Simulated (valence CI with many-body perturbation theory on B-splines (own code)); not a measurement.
# Og³⁵⁺: electric-dipole lines

Method: relativistic CI+MBPT: five valence electrons over a frozen Dirac-Fock core [Xe] 4f14 5d10, a basis of 7 s, 7 p, 7 d, 7 f, 4 g, 2 h functions for each j, with the one-electron correlation potential Σ1, the two-electron term Σ2, the three-electron term Σ3, Breit, model QED; selected CI, second order for the rest, scaled by the run's own slope (own B-spline code, finite nucleus).

No measured spectrum was set against this ion. As an estimate, large intervals hold to a few tenths of a per cent, small ones and those within an open d or f shell to about a per cent. Among the levels kept, up to 770 cm⁻¹ of a level comes from second order outside the variational space, and about a tenth of that is noise between levels of different J, which matters for small intervals. The start configuration was taken from a lighter ion of the sequence.

Lines 101 to 150 of 504 in falling wavelength, among levels below 372330 cm⁻¹, chosen from the strongest by gf and those to the six lowest levels. Wavelengths and rates use the calculated energies. Electric multipoles are in the length gauge, E1 and E2 with the static RPA response of the core. Weak lines are less certain than strong ones. Lines between different terms over intervals too small for the method are left out, as are lines whose strength nearly cancels. Where a level lies close to another of its J and parity, the split of strength between their lines is uncertain. The highest levels of a list are the least certain.

Levels are named by their leading jj configuration (3d3/2^4 stands for four electrons in 3d with j = 3/2), which in mixed levels can hold well under half, so a name can repeat and another be missing. Letters in brackets count levels of one name in rising energy.

```csv
λ vac (nm),Upper,Lower,A (s⁻¹),S (a.u.)
98.61,(5f5/2^3 5f7/2 6s) J=9/2 [e],(5f5/2^4 5f7/2) J=7/2 [c],2.17e+04,1.03e-04
98.57,(5f5/2^3 5f7/2^2) J=9/2 [e],(5f5/2^4 6s) J=9/2,2.63e+04,1.24e-04
98.12,(5f5/2^3 5f7/2 6s) J=7/2 [d],(5f5/2^3 5f7/2^2) J=9/2 [a],1.25e+04,4.66e-05
98.11,(5f5/2^2 5f7/2^2 6s) J=9/2 [d],(5f5/2^3 5f7/2^2) J=9/2 [f],1.89e+04,8.81e-05
97.15,(5f5/2^2 5f7/2^2 6s) J=11/2 [a],(5f5/2^3 5f7/2^2) J=13/2 [b],1.96e+04,1.06e-04
96.90,(5f5/2^3 5f7/2 6s) J=5/2 [b],(5f5/2^4 5f7/2) J=5/2 [b],1.18e+05,3.18e-04
96.55,(5f5/2^3 5f7/2 6s) J=9/2 [f],(5f5/2^3 5f7/2^2) J=11/2 [b],1.67e+04,7.43e-05
94.44,(5f5/2^2 5f7/2^2 6s) J=7/2 [d],(5f5/2^3 5f7/2^2) J=9/2 [f],2.22e+04,7.38e-05
94.16,(5f5/2^2 5f7/2^3) J=17/2 [d],(5f5/2^3 5f7/2 6s) J=17/2,1.62e+04,1.20e-04
93.42,(5f5/2^3 5f7/2 6s) J=9/2 [f],(5f5/2^3 5f7/2^2) J=9/2 [c],1.51e+04,6.06e-05
92.89,(5f5/2^2 5f7/2^2 6s) J=13/2 [b],(5f5/2^3 5f7/2^2) J=15/2 [c],1.19e+04,6.59e-05
92.87,(5f5/2^2 5f7/2^3) J=13/2 [e],(5f5/2^3 5f7/2 6s) J=11/2 [b],9.43e+03,5.22e-05
92.51,(5f5/2^2 5f7/2^2 6s) J=1/2 [b],(5f5/2^3 5f7/2^2) J=3/2 [d],8.53e+04,6.67e-05
92.16,(5f5/2^2 5f7/2^3) J=11/2 [i],(5f5/2^3 5f7/2 6s) J=11/2 [c],9.59e+03,4.45e-05
91.93,(5f5/2^2 5f7/2^2 6s) J=11/2 [c],(5f5/2^3 5f7/2^2) J=13/2 [d],3.50e+04,1.61e-04
91.57,(5f5/2^3 5f7/2 6s) J=5/2 [d],(5f5/2^4 5f7/2) J=3/2 [b],5.72e+04,1.30e-04
90.54,(5f5/2^2 5f7/2^3) J=13/2 [e],(5f5/2^3 5f7/2 6s) J=15/2 [a],7.35e+03,3.77e-05
90.50,(5f5/2^2 5f7/2^2 6s) J=13/2 [c],(5f5/2^3 5f7/2^2) J=13/2 [d],1.14e+04,5.86e-05
90.16,(5f5/2^2 5f7/2^2 6s) J=5/2 [b],(5f5/2^3 5f7/2^2) J=5/2 [d],1.16e+05,2.53e-04
90.12,(5f5/2^2 5f7/2^3) J=15/2 [e],(5f5/2^3 5f7/2 6s) J=15/2 [b],1.47e+04,8.48e-05
89.99,(5f5/2^2 5f7/2^2 6s) J=7/2 [a],(5f5/2^3 5f7/2^2) J=9/2 [d],3.42e+04,9.85e-05
89.75,(5f5/2^2 5f7/2^3) J=5/2 [h],(5f5/2^3 5f7/2 6s) J=3/2 [b],1.81e+04,3.87e-05
89.69,(5f5/2^2 5f7/2^3) J=3/2 [d],(5f5/2^3 5f7/2 6s) J=3/2 [b],6.16e+04,8.78e-05
89.69,(5f5/2^3 5f7/2^2) J=7/2 [d],(5f5/2^4 6s) J=7/2,3.11e+04,8.87e-05
89.57,(5f5/2^2 5f7/2^2 6s) J=9/2 [f],(5f5/2^3 5f7/2^2) J=9/2 [f],2.48e+04,8.78e-05
89.15,(5f5/2^3 5f7/2 6s) J=3/2 [b],(5f5/2^4 5f7/2) J=5/2 [b],2.81e+04,3.93e-05
89.15,(5f5/2^2 5f7/2^2 6s) J=17/2 [a],(5f5/2^3 5f7/2^2) J=17/2 [b],7.16e+03,4.51e-05
89.09,(5f5/2^2 5f7/2^2 6s) J=5/2 [c],(5f5/2^3 5f7/2^2) J=7/2 [d],2.66e+04,5.57e-05
88.90,(5f5/2^2 5f7/2^2 6s) J=7/2 [c],(5f5/2^3 5f7/2^2) J=7/2 [e],5.05e+04,1.40e-04
88.25,(5f5/2^2 5f7/2^2 6s) J=13/2 [c],(5f5/2^3 5f7/2^2) J=11/2 [e],1.68e+04,7.99e-05
87.83,(5f5/2^3 5f7/2 6s) J=3/2 [c],(5f5/2^4 5f7/2) J=3/2 [b],6.50e+04,8.69e-05
86.45,(5f5/2^3 5f7/2 6s) J=11/2 [c],(5f5/2^4 5f7/2) J=11/2 [b],1.28e+05,4.92e-04
86.32,(5f5/2^2 5f7/2^2 6s) J=11/2 [b],(5f5/2^3 5f7/2^2) J=11/2 [c],5.10e+04,1.94e-04
86.01,(5f5/2^3 5f7/2 6s) J=13/2 [a],(5f5/2^4 5f7/2) J=13/2,9.07e+03,3.99e-05
86.00,(5f5/2^2 5f7/2^2 6s) J=7/2 [f],(5f5/2^3 5f7/2^2) J=9/2 [f],4.07e+04,1.02e-04
85.88,(5f5/2^2 5f7/2^3) J=15/2 [e],(5f5/2^3 5f7/2 6s) J=17/2,5.61e+04,2.80e-04
85.76,(5f5/2^3 5f7/2^2) J=9/2 [e],(5f5/2^4 6s) J=7/2,2.87e+04,8.93e-05
85.74,(5f5/2^3 5f7/2 6s) J=7/2 [a],(5f5/2^4 5f7/2) J=9/2 [a],4.48e+04,1.11e-04
85.27,(5f5/2^2 5f7/2^2 6s) J=11/2 [b],(5f5/2^3 5f7/2^2) J=13/2 [c],9.48e+03,3.48e-05
85.24,(5f5/2^3 5f7/2^2) J=9/2 [f],(5f5/2^4 6s) J=9/2,4.41e+04,1.35e-04
85.16,(5f5/2^2 5f7/2^3) J=11/2 [g],(5f5/2^3 5f7/2 6s) J=13/2 [a],3.02e+04,1.11e-04
84.90,(5f5/2^2 5f7/2^2 6s) J=9/2 [d],(5f5/2^3 5f7/2^2) J=9/2 [e],1.44e+04,4.34e-05
84.87,(5f5/2^3 5f7/2 6s) J=7/2 [b],(5f5/2^4 5f7/2) J=7/2 [b],3.06e+04,7.38e-05
84.69,(5f5/2^2 5f7/2^2 6s) J=9/2 [b],(5f5/2^3 5f7/2^2) J=11/2 [c],4.12e+04,1.24e-04
84.65,(5f5/2^2 5f7/2^2 6s) J=17/2 [a],(5f5/2^3 5f7/2^2) J=15/2 [b],1.22e+04,6.56e-05
84.54,(5f5/2^3 5f7/2 6s) J=5/2 [d],(5f5/2^4 5f7/2) J=5/2 [b],4.01e+04,7.17e-05
84.17,(5f5/2^2 5f7/2^3) J=11/2 [i],(5f5/2^3 5f7/2 6s) J=13/2 [b],9.41e+03,3.32e-05
83.79,(5f5/2^3 5f7/2^2) J=7/2 [f],(5f5/2^4 6s) J=9/2,2.64e+04,6.14e-05
83.46,(5f5/2^3 5f7/2 6s) J=13/2 [a],(5f5/2^4 5f7/2) J=11/2 [a],2.60e+04,1.04e-04
83.27,(5f5/2^3 5f7/2 6s) J=9/2 [c],(5f5/2^4 5f7/2) J=11/2 [b],2.04e+05,5.82e-04
```

Timing: the calculation behind this needed 21 min on one thread of Intel Xeon at 2.3 GHz. The host was shared, so the time is rough.
